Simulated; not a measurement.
Results of a calculation; reference values are marked as such.
Ionisation ladder of berkelium, from Bk I to Bk XXII. Each ion is in the ground configuration listed by NIST, and IE = E(next ion) - E(this ion). Code: a radial shooting solver on a logarithmic mesh with Libxc functionals. Model: Dirac Kohn-Sham, BLYP, spin-unpolarised, spherical densities, finite nucleus; open shells fill j = l - 1/2 first; Fermi nuclear charge, rms radius 5.82 fm (estimated from 0.836 A^(1/3) + 0.57 fm).

[
 {"species": "Bk I", "configuration": "[Rn] 5f9 7s2", "E (hartree)": "-32200.5823", "IE, Delta-SCF (eV)": "6.501", "-e(HOMO) (eV)": "2.398", "HOMO": "5f7/2", "<r> HOMO (bohr)": "1.30", "IE, NIST (eV)": "6.198", "kind": "exp.", "error (eV)": "+0.303"},
 {"species": "Bk II", "configuration": "[Rn] 5f9 7s1", "E (hartree)": "-32200.3434", "IE, Delta-SCF (eV)": "12.276", "-e(HOMO) (eV)": "8.913", "HOMO": "5f7/2", "<r> HOMO (bohr)": "1.28", "IE, NIST (eV)": "11.9", "kind": "semi-emp.", "error (eV)": "+0.376"},
 {"species": "Bk III", "configuration": "[Rn] 5f9", "E (hartree)": "-32199.8923", "IE, Delta-SCF (eV)": "23.240", "-e(HOMO) (eV)": "16.419", "HOMO": "5f7/2", "<r> HOMO (bohr)": "1.26", "IE, NIST (eV)": "21.6", "kind": "semi-emp.", "error (eV)": "+1.640"},
 {"species": "Bk IV", "configuration": "[Rn] 5f8", "E (hartree)": "-32199.0383", "IE, Delta-SCF (eV)": "38.021", "-e(HOMO) (eV)": "30.365", "HOMO": "5f7/2", "<r> HOMO (bohr)": "1.19", "IE, NIST (eV)": "36.0", "kind": "semi-emp.", "error (eV)": "+2.021"},
 {"species": "Bk V", "configuration": "[Rn] 5f7", "E (hartree)": "-32197.6410", "IE, Delta-SCF (eV)": "54.239", "-e(HOMO) (eV)": "45.913", "HOMO": "5f7/2", "<r> HOMO (bohr)": "1.13", "IE, NIST (eV)": "56", "kind": "theory", "error (eV)": "-1.761"},
 {"species": "Bk VI", "configuration": "[Rn] 5f6", "E (hartree)": "-32195.6478", "IE, Delta-SCF (eV)": "73.563", "-e(HOMO) (eV)": "64.550", "HOMO": "5f5/2", "<r> HOMO (bohr)": "1.07", "IE, NIST (eV)": "70", "kind": "theory", "error (eV)": "+3.463"},
 {"species": "Bk VII", "configuration": "[Rn] 5f5", "E (hartree)": "-32192.9444", "IE, Delta-SCF (eV)": "92.282", "-e(HOMO) (eV)": "82.754", "HOMO": "5f5/2", "<r> HOMO (bohr)": "1.03", "IE, NIST (eV)": "90", "kind": "theory", "error (eV)": "+2.282"},
 {"species": "Bk VIII", "configuration": "[Rn] 5f4", "E (hartree)": "-32189.5531", "IE, Delta-SCF (eV)": "121.69", "-e(HOMO) (eV)": "101.97", "HOMO": "5f5/2", "<r> HOMO (bohr)": "1.01", "IE, NIST (eV)": "114", "kind": "theory", "error (eV)": "+7.7"},
 {"species": "Bk IX", "configuration": "[Hg] 5f6 6p3", "E (hartree)": "-32185.0812", "IE, Delta-SCF (eV)": "124.66", "-e(HOMO) (eV)": "111.38", "HOMO": "5f5/2", "<r> HOMO (bohr)": "1.02", "IE, NIST (eV)": "130", "kind": "theory", "error (eV)": "-5.3"},
 {"species": "Bk X", "configuration": "[Hg] 5f6 6p2", "E (hartree)": "-32180.4998", "IE, Delta-SCF (eV)": "138.29", "-e(HOMO) (eV)": "127.97", "HOMO": "5f5/2", "<r> HOMO (bohr)": "1.01", "IE, NIST (eV)": "147", "kind": "theory", "error (eV)": "-8.7"},
 {"species": "Bk XI", "configuration": "[Hg] 5f5 6p2", "E (hartree)": "-32175.4176", "IE, Delta-SCF (eV)": "159.51", "-e(HOMO) (eV)": "148.76", "HOMO": "5f5/2", "<r> HOMO (bohr)": "0.983", "IE, NIST (eV)": "171", "kind": "theory", "error (eV)": "-11.5"},
 {"species": "Bk XII", "configuration": "[Hg] 5f4 6p2", "E (hartree)": "-32169.5557", "IE, Delta-SCF (eV)": "181.54", "-e(HOMO) (eV)": "170.39", "HOMO": "5f5/2", "<r> HOMO (bohr)": "0.960", "IE, NIST (eV)": "195", "kind": "theory", "error (eV)": "-13.5"},
 {"species": "Bk XIII", "configuration": "[Hg] 5f3 6p2", "E (hartree)": "-32162.8842", "IE, Delta-SCF (eV)": "204.33", "-e(HOMO) (eV)": "192.81", "HOMO": "5f5/2", "<r> HOMO (bohr)": "0.938", "IE, NIST (eV)": "218", "kind": "theory", "error (eV)": "-13.7"},
 {"species": "Bk XIV", "configuration": "[Hg] 5f2 6p2", "E (hartree)": "-32155.3751", "IE, Delta-SCF (eV)": "235.26", "-e(HOMO) (eV)": "215.98", "HOMO": "5f5/2", "<r> HOMO (bohr)": "0.919", "IE, NIST (eV)": "240", "kind": "theory", "error (eV)": "-4.7"},
 {"species": "Bk XV", "configuration": "[Hg] 5f2 6p1", "E (hartree)": "-32146.7293", "IE, Delta-SCF (eV)": "253.75", "-e(HOMO) (eV)": "236.36", "HOMO": "5f5/2", "<r> HOMO (bohr)": "0.908", "IE, NIST (eV)": "259", "kind": "theory", "error (eV)": "-5.3"},
 {"species": "Bk XVI", "configuration": "[Hg] 5f2", "E (hartree)": "-32137.4043", "IE, Delta-SCF (eV)": "269.49", "-e(HOMO) (eV)": "257.12", "HOMO": "5f5/2", "<r> HOMO (bohr)": "0.897", "IE, NIST (eV)": "279", "kind": "theory", "error (eV)": "-9.5"},
 {"species": "Bk XVII", "configuration": "[Hg] 5f1", "E (hartree)": "-32127.5008", "IE, Delta-SCF (eV)": "294.67", "-e(HOMO) (eV)": "281.97", "HOMO": "5f5/2", "<r> HOMO (bohr)": "0.880", "IE, NIST (eV)": "303", "kind": "theory", "error (eV)": "-8.3"},
 {"species": "Bk XVIII", "configuration": "[Hg]", "E (hartree)": "-32116.6720", "IE, Delta-SCF (eV)": "345.02", "-e(HOMO) (eV)": "334.82", "HOMO": "6s1/2", "<r> HOMO (bohr)": "1.11", "IE, NIST (eV)": "339", "kind": "theory", "error (eV)": "+6.0"},
 {"species": "Bk XIX", "configuration": "[Xe] 4f14 5d10 6s1", "E (hartree)": "-32103.9927", "IE, Delta-SCF (eV)": "365.64", "-e(HOMO) (eV)": "355.27", "HOMO": "6s1/2", "<r> HOMO (bohr)": "1.10", "IE, NIST (eV)": "361", "kind": "theory", "error (eV)": "+4.6"},
 {"species": "Bk XX", "configuration": "[Xe] 4f14 5d10", "E (hartree)": "-32090.5556", "IE, Delta-SCF (eV)": "497.82", "-e(HOMO) (eV)": "482.83", "HOMO": "5d5/2", "<r> HOMO (bohr)": "0.744", "IE, NIST (eV)": "497", "kind": "theory", "error (eV)": "+0.8"},
 {"species": "Bk XXI", "configuration": "[Xe] 4f14 5d9", "E (hartree)": "-32072.2611", "IE, Delta-SCF (eV)": "528.07", "-e(HOMO) (eV)": "512.87", "HOMO": "5d5/2", "<r> HOMO (bohr)": "0.736", "IE, NIST (eV)": "526", "kind": "theory", "error (eV)": "+2.1"},
 {"species": "Bk XXII", "configuration": "[Xe] 4f14 5d8", "E (hartree)": "-32052.8550", "IE, Delta-SCF (eV)": "558.73", "-e(HOMO) (eV)": "543.33", "HOMO": "5d5/2", "<r> HOMO (bohr)": "0.729", "IE, NIST (eV)": "557", "kind": "theory", "error (eV)": "+1.7"}
]

Reference values: NIST Atomic Spectra Database (exp. = measured, semi-emp. = semi-empirical, theory = theoretical value adopted there). Errors are taken from the NIST values before rounding. The ionisation energy per charge of the ion left behind rises most, in proportion, at Bk XX ([Xe] 4f14 5d10), from 19.244 to 24.891 eV. Against the entries that are not theoretical the mean signed error is +5.3 % and the largest +7.6 %. Spin polarisation and multiplet splitting are left out, so open shells lie too high by an amount that depends on their filling.

Beside tabulated values, note that spin-unpolarised runs miss the spin-polarisation part of the exchange energy of open shells.

Run times: 23 timed runs behind this took 0.16 to 0.22 s of wall time each (median 0.19 s), on one thread (processor not recorded).
